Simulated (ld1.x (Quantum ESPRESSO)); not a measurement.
# Pseudopotential generation for Tl: PAW, PBEsol, scalar-relativistic.

Tl (Z = 81), PAW, made with ld1.x (Quantum ESPRESSO) 7.5 (PBEsol, scalar-relativistic). Core [Kr] 4d10 4f14 5s2, reference 5p6 5d10 6s1.5 6p0 (charge +1.5). Waves: 6s (bound): rcut 1.40, rcutus 1.75 bohr; 6s channel at -0.75 Ry: rcut 1.40, rcutus 1.75 bohr; 5p (bound): rcut 1.30, rcutus 1.40 bohr; 6p (bound, empty): rcut 1.30, rcutus 1.40 bohr; 5d (bound): rcut 1.75, rcutus 2.15 bohr; 5d channel at -1.7 Ry: rcut 1.75, rcutus 2.15 bohr. Local part: all-electron potential smoothed inside 1.75 bohr (lloc = -1). Core correction: a·sin(br)/r model core, default radius (core density twice the valence density). Augmentation charge: GAUSS, radius 1.10 bohr.

All-electron outer shells of the reference configuration (PBEsol, scalar-relativistic, ld1.x):

| shell | level (eV) | outermost node (bohr) | outermost maximum (bohr) |
| --- | --- | --- | --- |
| 4f | -126.58 | – | 0.36 |
| 5p | -88.61 | 0.50 | 0.91 |
| 5d | -27.88 | 0.53 | 1.11 |
| 6s | -20.82 | 1.04 | 2.02 |
| 6p | -11.97 | 1.22 | 2.60 |

Problem. Does this generation succeed?

Solution. No. ld1.x (Quantum ESPRESSO) 7.5 stopped with "run_pseudo: Errors in PS-KS equation": the pseudo-atom solver did not find the valence states with the expected number of nodes, which is the usual sign of a ghost state. Before that it printed "Warning: n=1, l=0 expected 0 nodes, found 1".

Cost: the run behind this lasted 0.73 s of wall time on one thread (processor not recorded).
